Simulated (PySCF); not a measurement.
H9Si4, charge +1, singlet, geometry from GFN2-xTB (a state made from the parent by changing its charge); CCSD(T)/STO-3G run with PySCF.

Here is a job for PySCF.
```python
from pyscf import gto, scf, cc

mol = gto.M(
    atom='''
Si    3.03702902    1.31239120   -0.19925029
Si    0.84509366    0.39877702   -0.35013672
Si   -0.93482766   -0.58266511    0.87048145
Si   -2.92199463   -1.12710971   -0.29503311
H     3.67388131    1.35043424   -1.52102449
H     3.78758058    0.44738531    0.71649566
H     2.87759956    2.66315328    0.34979423
H     0.45498205    0.49349356   -1.76963869
H    -0.21494122   -1.71375730    1.48899980
H    -1.06921488    0.40776614    1.95713409
H    -3.85488053   -1.75467182    0.63511184
H    -3.45839870    0.12027811   -0.83976795
H    -2.55081353   -2.03358904   -1.38196322
''',
    basis='sto-3g',
    charge=1,
    verbose=4,
)

mf = scf.RHF(mol)
mf.kernel()

mycc = cc.CCSD(mf, frozen=20)
mycc.kernel()
et = mycc.ccsd_t()
print('E(CCSD(T)) = %.10f' % (mycc.e_tot + et))
```

Q: Predict the main parts of the log of this PySCF run.

A: 
```
PySCF version 2.14.0

[INPUT] verbose = 4
[INPUT] num. atoms = 13
[INPUT] num. electrons = 64
[INPUT] charge = 1
[INPUT] spin (= nelec alpha-beta = 2S) = 0
[INPUT] symmetry False subgroup None
[INPUT] Mole.unit = angstrom
[INPUT] Symbol           X                Y                Z      unit          X                Y                Z       unit  Magmom
[INPUT]  1 Si     3.037029020000   1.312391200000  -0.199250290000 AA    5.739153080156   2.480059936289  -0.376528478340 Bohr   0.0
[INPUT]  2 Si     0.845093660000   0.398777020000  -0.350136720000 AA    1.596995567006   0.753579352570  -0.661662506954 Bohr   0.0
[INPUT]  3 Si    -0.934827660000  -0.582665110000   0.870481450000 AA   -1.766568251068  -1.101077480240   1.644971537014 Bohr   0.0
[INPUT]  4 Si    -2.921994630000  -1.127109710000  -0.295033110000 AA   -5.521769588150  -2.129928664238  -0.557531775579 Bohr   0.0
[INPUT]  5 H      3.673881310000   1.350434240000  -1.521024490000 AA    6.942629490058   2.551950862835  -2.874319714856 Bohr   0.0
[INPUT]  6 H      3.787580580000   0.447385310000   0.716495660000 AA    7.157489970921   0.845435708054   1.353980566839 Bohr   0.0
[INPUT]  7 H      2.877599560000   2.663153280000   0.349794230000 AA    5.437875064569   5.032630326937   0.661015294653 Bohr   0.0
[INPUT]  8 H      0.454982050000   0.493493560000  -1.769638690000 AA    0.859791466093   0.932567672637  -3.344132463534 Bohr   0.0
[INPUT]  9 H     -0.214941220000  -1.713757300000   1.488999800000 AA   -0.406180038680  -3.238531940974   2.813801821532 Bohr   0.0
[INPUT] 10 H     -1.069214880000   0.407766140000   1.957134090000 AA   -2.020523291510   0.770566327471   3.698447419150 Bohr   0.0
[INPUT] 11 H     -3.854880530000  -1.754671820000   0.635111840000 AA   -7.284668444618  -3.315849178292   1.200187436069 Bohr   0.0
[INPUT] 12 H     -3.458398700000   0.120278110000  -0.839767950000 AA   -6.535426372552   0.227292686680  -1.586931433687 Bohr   0.0
[INPUT] 13 H     -2.550813530000  -2.033589040000  -1.381963220000 AA   -4.820338966535  -3.842926335517  -2.611532000022 Bohr   0.0

nuclear repulsion = 294.525187733684
number of shells = 29
number of NR pGTOs = 135
number of NR cGTOs = 45
basis = sto-3g
ecp = {}

******** <class 'pyscf.scf.hf.RHF'> ********
method = RHF
initial guess = minao
damping factor = 0
level_shift factor = 0
DIIS = <class 'pyscf.scf.diis.CDIIS'>
diis_start_cycle = 1
diis_space = 8
diis_damp = 0
SCF conv_tol = 1e-09
SCF conv_tol_grad = None
SCF max_cycles = 50
direct_scf = True
direct_scf_tol = 1e-13
Set gradient conv threshold to 3.16228e-05
Initial guess from minao.
init E= -1146.37086163173
  HOMO = -0.27849975658586  LUMO = -0.0303346773334038  gap/eV = 6.75292
cycle= 1 E= -1147.45910639891  delta_E= -1.09  |g|= 0.24  |ddm|= 3.61
  HOMO = -0.489915308788138  LUMO = -0.112921514418598  gap/eV = 10.25852
cycle= 2 E= -1147.49302379438  delta_E= -0.0339  |g|= 0.0522  |ddm|= 0.568
  HOMO = -0.481612522308329  LUMO = -0.0496933849281277  gap/eV = 11.75312
cycle= 3 E= -1147.49476521299  delta_E= -0.00174  |g|= 0.0129  |ddm|= 0.116
  HOMO = -0.483136072534669  LUMO = -0.0526402716061227  gap/eV = 11.71439
cycle= 4 E= -1147.49490577628  delta_E= -0.000141  |g|= 0.00181  |ddm|= 0.0394
  HOMO = -0.484032094398929  LUMO = -0.052589255375464  gap/eV = 11.74016
cycle= 5 E= -1147.4949090892  delta_E= -3.31e-06  |g|= 0.000421  |ddm|= 0.00548
  HOMO = -0.484004368285551  LUMO = -0.0524943186565141  gap/eV = 11.74199
cycle= 6 E= -1147.49490928724  delta_E= -1.98e-07  |g|= 7.85e-05  |ddm|= 0.00152
  HOMO = -0.484019271813126  LUMO = -0.0524688748615202  gap/eV = 11.74308
cycle= 7 E= -1147.49490929358  delta_E= -6.34e-09  |g|= 1.3e-05  |ddm|= 0.000295
  HOMO = -0.484019423406484  LUMO = -0.0524679311548385  gap/eV = 11.74311
cycle= 8 E= -1147.49490929376  delta_E= -1.75e-10  |g|= 2.9e-06  |ddm|= 4.73e-05
  HOMO = -0.484019900926512  LUMO = -0.0524684838715687  gap/eV = 11.74311
Extra cycle  E= -1147.49490929378  delta_E= -1.82e-11  |g|= 1.18e-06  |ddm|= 7.55e-06
converged SCF energy = -1147.49490929378

******** <class 'pyscf.cc.ccsd.CCSD'> ********
CC2 = 0
CCSD nocc = 12, nmo = 25
frozen orbitals 20
max_cycle = 50
direct = 0
conv_tol = 1e-07
conv_tol_normt = 1e-05
diis_space = 6
diis_start_cycle = 0
diis_start_energy_diff = 1e+09
Init t2, MP2 energy = -1147.6444216837  E_corr(MP2) -0.149512389924458
Init E_corr(CCSD) = -0.149512389925622
cycle = 1  E_corr(CCSD) = -0.193115997212853  dE = -0.0436036073  norm(t1,t2) = 0.0690919
cycle = 2  E_corr(CCSD) = -0.207894586049494  dE = -0.0147785888  norm(t1,t2) = 0.0258052
cycle = 3  E_corr(CCSD) = -0.216424065363874  dE = -0.00852947931  norm(t1,t2) = 0.0104378
cycle = 4  E_corr(CCSD) = -0.216616474034288  dE = -0.00019240867  norm(t1,t2) = 0.00191119
cycle = 5  E_corr(CCSD) = -0.216581142657454  dE = 3.53313768e-05  norm(t1,t2) = 0.000902032
cycle = 6  E_corr(CCSD) = -0.216581671624552  dE = -5.28967097e-07  norm(t1,t2) = 0.000206235
cycle = 7  E_corr(CCSD) = -0.21657878621987  dE = 2.88540468e-06  norm(t1,t2) = 8.50848e-05
cycle = 8  E_corr(CCSD) = -0.216577456299963  dE = 1.32991991e-06  norm(t1,t2) = 3.6357e-05
cycle = 9  E_corr(CCSD) = -0.216577125637925  dE = 3.30662038e-07  norm(t1,t2) = 1.12533e-05
cycle = 10  E_corr(CCSD) = -0.21657707089304  dE = 5.4744885e-08  norm(t1,t2) = 2.95953e-06
CCSD converged
E(CCSD) = -1147.71148636467  E_corr = -0.21657707089304
CCSD(T) correction = -0.00226212977564703
E(CCSD(T)) = -1147.7137484944
```
